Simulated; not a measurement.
Reactions of `COC(F)[SeH]`.

Isolated molecules relaxed with PBE0-D4/def2-TZVP; ΔE leaves out vibrations. CCSD(T)/CBS is the MP2 limit (def2-TZVPP, def2-QZVPP) plus CCSD(T) − MP2 in def2-TZVPP, frozen cores. This one scheme is used for every species. Functionals use def2-TZVPP. For Br, Ga, Ge, Se outer-core shells are correlated without core-valence functions, which leaves a few kJ/mol of doubt a bond. Scalar relativity is left out up to krypton. Each species was taken in one conformer, which may not be the lowest.

```csv
reaction,PBE0-D4 (eV),CCSD/CBS(def2) (eV)
`COC(F)[SeH]` + GeH₄ → `[GeH3][SeH]` + `COCF`,-1.13,-1.15
`COC(F)[SeH]` + `FC(F)F` → `FC(F)(F)[SeH]` + `COCF`,0.13,0.15
`COC(F)[SeH]` + `[F][GaH][SH]` → `[F][Ga]([SH])[SeH]` + `COCF`,-1.59,-1.63
`COC(F)[SeH]` + `NB(N)O` → `COB(N)N` + `OC(F)[SeH]`,-0.01,0.03
`COC(F)[SeH]` + `[F][GeH2][F]` → `[F][GeH]([F])[SeH]` + `COCF`,-1.19,-1.19
`COC(F)[SeH]` + `FBF` → `FB(F)[SeH]` + `COCF`,-1.10,-1.08
`COC(F)[SeH]` + H–F → `COC(F)F` + H₂Se,-0.29,-0.23
`COC(F)[SeH]` + `[OH][Al]([F])[Br]` → `C[O][Al]([F])[Br]` + `OC(F)[SeH]`,0.05,0.09
```

Q: Give the CCSD(T)/CBS values in the same order. (An estimate is asked.)

A: the program gave: -1.12, 0.15, -1.60, 0.03, -1.17, -1.06, -0.18, 0.10 eV.

Largest T1 diagnostic: 0.014, for `[F][GaH][SH]`.

Wall times of runs on species here (2 to 12 atoms): PBE0-D4/def2-TZVPP single point (20 runs), 0.15 to 12 s each on 2 to 4 threads; PBE0-D4/def2-TZVP vibrational analysis (19 runs), 1.2 s to 5.5 min each on 2 to 4 threads, plus one NVIDIA H100 GPU for 2 of the runs. They ran on various AMD EPYC and Arm Neoverse processors (where recorded). Some hosts and some GPUs were shared, so the times are rough. The program was a development build.
